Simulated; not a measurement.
C₇H₈, charge -1, doublet, at a GFN2-xTB geometry (a state made from the parent by changing its charge; the spin is typed, not shown lowest) (a gas-phase anion, which may not be bound at this level). Base run: the program with CAM-B3LYP/STO-3G.

The input:
Input:
```yaml
crystal:
  periodic: [false, false, false]
  atoms:
    - {symbol: C, position_ang: [1.26125132, -0.45356682, 0.60808429]}
    - {symbol: C, position_ang: [0.87060627, 0.85155366, 0.82652607]}
    - {symbol: C, position_ang: [-0.27399847, 1.11718853, -0.12412588]}
    - {symbol: C, position_ang: [-1.39884063, 0.24600691, 0.38596598]}
    - {symbol: C, position_ang: [-1.00819558, -1.05911358, 0.16752420]}
    - {symbol: C, position_ang: [0.35721431, -0.99165355, -0.47708886]}
    - {symbol: C, position_ang: [0.18400428, 0.27757906, -1.32938740]}
    - {symbol: H, position_ang: [1.79095330, -1.09208161, 1.30761349]}
    - {symbol: H, position_ang: [1.03608247, 1.42989423, 1.72972386]}
    - {symbol: H, position_ang: [-0.51740316, 2.17003440, -0.31741024]}
    - {symbol: H, position_ang: [-2.12638547, 0.58606651, 1.11580460]}
    - {symbol: H, position_ang: [-1.37151464, -1.93590933, 0.69369423]}
    - {symbol: H, position_ang: [0.69945267, -1.89540421, -0.99785443]}
    - {symbol: H, position_ang: [-0.58293875, 0.17758955, -2.10352570]}
    - {symbol: H, position_ang: [1.11950465, 0.63184520, -1.77303610]}
basis:
  gaussian:
    orbitals: STO-3G
hamiltonian:
  xc: cam_b3lyp
total_charge: -1
magnetization: {spin_polarized: true, initial_magnetization: 1}
```

Variants of this job, named by their change:

```csv
change,basis functions,E (Eh),core-seconds (rough),outcome
base,43,-267.83278,4,converged
basis = aug-cc-pVDZ,-,-,-,cut at the time limit
basis = aug-pcseg-1,-,-,-,cut at the time limit
basis = def2-SV(P),114,-271.04641,6,converged
basis = pcseg-1,138,-271.21850,8,converged
basis = pc-1,138,-271.22348,9,converged
basis = cc-pVDZ,138,-271.27071,10,converged
basis = 6-311G**,174,-271.32998,9,converged
basis = def2-SVPD,204,-271.09092,20,converged
basis = 6-311++G**,210,-271.34597,90,converged
basis = def2-TZVP,265,-271.36887,20,converged
```

Totals compare only among sets that treat the same electrons; sets with core potentials leave the core out.

A gas-phase anion may not be bound at this level; its values then depend on the basis.
